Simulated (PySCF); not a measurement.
NMR data sheet: C$_{3}$H$_{13}$ClSi$_{4}$

| Quantity | Value |
| --- | --- |
| Formula | C3H13ClSi4 |
| SMILES | C=C(C)[Si]([SiH3])([SiH3])[SiH2]Cl |
| Point group of the computed structure | C1 |
| Degrees of unsaturation | 1 |
| Carbon signals | 3 |
| Proton signals | 5 |

Numbering as in the mapped SMILES `[CH2:1]=[C:2]([CH3:3])[Si:4]([SiH3:5])([SiH3:6])[SiH2:7][Cl:8]` (H(Xn): hydrogen on atom n). Ha(C1) is cis to C3; Hb(C1) is trans to C3.

Level of theory: geometry: GFN2-xTB, shieldings: GIAO PBE0/pcSseg-1, in PySCF 2.14 (one averaged value for each set of equivalent atoms, isolated molecule, one conformer, relativity neglected).

References, each an isolated molecule treated in the same way: $^{1}$H (31.72 ppm), $^{13}$C (186.93 ppm), $^{29}$Si (349.16 ppm) against TMS.

| carbon | δC, type | δH (multiplicity) | HMBC from (2–3 bonds) | span of the C tensor (ppm) |
| --- | --- | --- | --- | --- |
| C1 | 133.7, CH2 | Hb(C1) 5.10 (br s); Ha(C1) 5.83 (br s) | H(C3) | 191 |
| C2 | 152.6, C | – | Ha(C1), H(Si7), Hb(C1), H(Si5)/H(Si6), H(C3) | 247 |
| C3 | 30.5, CH3 | 1.97 (s) | Ha(C1), Hb(C1) | 43 |

Other nuclei:
| atoms | nucleus | environment | δ (ppm) | σ (ppm) |
| --- | --- | --- | --- | --- |
| H(Si7) | $^{1}$H | hydrogen on a silicon bonded to Cl, Si | 5.61 | 26.10 |
| H(Si5)/H(Si6) | $^{1}$H | hydrogen on a silicon bonded to Si | 3.71 | 28.00 |
| Si7 | $^{29}$Si | silicon bonded to Cl, Si, 2 H | -27.9 | 377.0 |
| Si4 | $^{29}$Si | silicon bonded to C, 3 Si | -76.7 | 425.9 |
| Si5/Si6 | $^{29}$Si | silicon bonded to Si, 3 H | -109.3 | 458.5 |

Carbon types of the structure: 1 × C, 1 × CH2, 1 × CH3, leaving 8 H on heteroatoms. δC 152.6: fully substituted alkene carbon; an sp2 carbon of a C=C bond. δC 133.7: terminal =CH2 carbon; an sp2 carbon of a C=C bond. δC 30.5: allylic methyl carbon; saturated and bonded to C and H only. δH 5.83, 5.10: hydrogen on a terminal =CH2 carbon; a vinylic proton, deshielded by the sp2 carbon and the C=C anisotropy. δH 1.97: hydrogen on an allylic methyl carbon; allylic position.

Shifts are as computed. Against solution values, carbons near 30 ppm lie about +3 ppm off and those near 130 ppm about +5 ppm. Of 1211 compounds with measured shifts, 218 miss one by over three times the rms of a fit or turn the order of signals round; such compounds aren't used in these exercises. No couplings were computed; multiplicities are counted from neighbouring protons, with m where these are inequivalent, close in shift, in a saturated or five-membered ring or joined by F or P, and br s for small geminal =CH2 splittings.

The PBE0/pcSseg-1 NMR shielding run behind this (21 atoms in its input) took 41 s of wall time on one thread of Intel Xeon 6975P-C, with a peak memory of 1.1 GiB. The host was shared with other jobs, which can slow a run.
